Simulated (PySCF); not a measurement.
(E)1-methoxy-3-methyl-1-butene, C6H12O.
Cartesian coordinates in Å at the PBE0-D3(BJ)/def2-SVP level; atoms count from 1:
```
atom  x, y, z in Å
C1     2.717   -0.137   -0.464
O2     1.935    0.922   -0.937
C3     0.611    0.859   -0.715
C4    -0.083   -0.099   -0.087
C5    -1.574   -0.040    0.091
C6    -1.949    0.002    1.572
C7    -2.258   -1.212   -0.614
H8     3.758    0.084   -0.735
H9     2.420   -1.098   -0.922
H10    2.643   -0.238    0.634
H11    0.112    1.741   -1.133
H12    0.424   -0.977    0.328
H13   -1.933    0.894   -0.377
H14   -3.041    0.062    1.707
H15   -1.600   -0.908    2.090
H16   -1.491    0.868    2.074
H17   -1.921   -2.173   -0.190
H18   -3.353   -1.163   -0.500
H19   -2.022   -1.221   -1.689
```

A calculation gives these core lines: C 1s: 289.64 (area 1), 290.27 (area 2), 290.58 (area 1), 291.52 (area 1), 292.37 (area 1) eV; O 1s: 538.86 eV.

Level of theory: delta-SCF UKS SCAN, pcX-2 on the ionised atom, pcseg-1 elsewhere, spin-free X2C (PySCF). Geometry: PBE0-D3(BJ)/def2-SVP, one conformer, isolated molecule.

(1) Order the carbon atoms by C 1s binding energy.

## Answers

(1) 289.64 eV: C4 (alkene CH carbon); 290.27 eV: C6/C7 (methyl carbon); 290.58 eV: C5 (allylic carbon); 291.52 eV: C3 (vinylic carbon bearing oxygen); 292.37 eV: C1 (methoxy carbon). The listed C 1s values span 2.73 eV, from C4 (bonded to C (double bond), C and H) to C1 (bonded to O and 3 H). Summing the Pauling electronegativity differences to the bonded atoms, each weighted by its formal bond order, gives -0.35 for the lowest site and -0.16 for the highest; the largest sum, +0.54, belongs to C3, 0.85 eV below the top. The smallest sum, -1.05, belongs to C6/C7, 0.63 eV above the lowest.

Bonded neighbours of each site: C1: O and 3 H; O2: 2 C; C3: O, C (double bond) and H; C4: C (double bond), C and H; C5: 3 C and H; C6/C7: C and 3 H.

Task: Which effective nuclear charge Zeff reproduces each element's mean 1s value in the hydrogen-like formula E = 13.606 eV × Zeff²?

Result: C (Z = 6): mean 290.8 eV, Zeff = 4.62, Z − Zeff = 1.38; O (Z = 8): mean 538.9 eV, Zeff = 6.29, Z − Zeff = 1.71. Means run over the listed sites, weighted by atom count.

The first atom of each set that the bonding makes equivalent was ionised and stands for the set.

On an x86-64 server with one thread, no GPU, shared host, this took 48 s wall.
